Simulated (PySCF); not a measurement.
Geometry (Å), atoms numbered from 1 in this order:
```xyz
18

C    -1.899    1.567   -0.509
C    -1.020    0.372   -0.295
C    -1.365   -0.524    0.866
C     0.021    0.115   -1.105
C     0.980   -1.025   -0.966
Si    2.520   -0.497    0.001
H    -2.948    1.263   -0.667
H    -1.897    2.224    0.378
H    -1.581    2.162   -1.376
H    -1.614   -1.545    0.532
H    -2.231   -0.143    1.426
H    -0.528   -0.615    1.577
H     0.222    0.817   -1.923
H     1.312   -1.388   -1.952
H     0.529   -1.885   -0.445
H     3.496   -1.627    0.112
H     3.194    0.644   -0.692
H     2.139   -0.058    1.378
```

In vacuum, one computed conformer, non-relativistic Hamiltonian, one averaged value for each set of equivalent atoms. Shielding tensors at PBE0/pcSseg-1 (GIAO); structure optimised with PBE0-D3(BJ)/def2-SVP; PySCF.

References, each an isolated molecule treated in the same way: $^{13}$C, $^{1}$H, $^{29}$Si vs TMS.

```json
{"atoms": "H14/H15", "nucleus": "$^{1}$H", "count": "2", "δ (ppm)": "?"}
{"atoms": "H7/H8/H9", "nucleus": "$^{1}$H", "count": "3", "δ (ppm)": "1.78"}
{"atoms": "C1", "nucleus": "$^{13}$C", "count": "1", "δ (ppm)": "29.1"}
{"atoms": "Si6", "nucleus": "$^{29}$Si", "count": "1", "δ (ppm)": "-73.3"}
{"atoms": "H10/H11/H12", "nucleus": "$^{1}$H", "count": "3", "δ (ppm)": "?"}
{"atoms": "H16/H17/H18", "nucleus": "$^{1}$H", "count": "3", "δ (ppm)": "3.79"}
{"atoms": "C5", "nucleus": "$^{13}$C", "count": "1", "δ (ppm)": "11.6"}
{"atoms": "C2", "nucleus": "$^{13}$C", "count": "1", "δ (ppm)": "138.4"}
{"atoms": "C4", "nucleus": "$^{13}$C", "count": "1", "δ (ppm)": "128.3"}
{"atoms": "C3", "nucleus": "$^{13}$C", "count": "1", "δ (ppm)": "?"}
{"atoms": "H13", "nucleus": "$^{1}$H", "count": "1", "δ (ppm)": "5.47"}
```

Complete the table.

Results:


- C3: 17.9 ppm, allylic methyl carbon; saturated and bonded to C and H only
- H10/H11/H12: 1.64 ppm, hydrogen on an allylic methyl carbon; allylic position
- H14/H15: 1.52 ppm, hydrogen on an allylic sp3 CH2 bonded to Si; allylic position

Shifts are as computed. Against solution values, carbons near 30 ppm lie about +2 ppm off and those near 130 ppm about +5 ppm. Of 1211 compounds with measured shifts, 218 miss one by over three times the rms of a fit or turn the order of signals round; such compounds aren't used in these exercises.

The PBE0/pcSseg-1 NMR shielding run behind this (18 atoms in its input) took 20 s on one thread (processor not recorded).
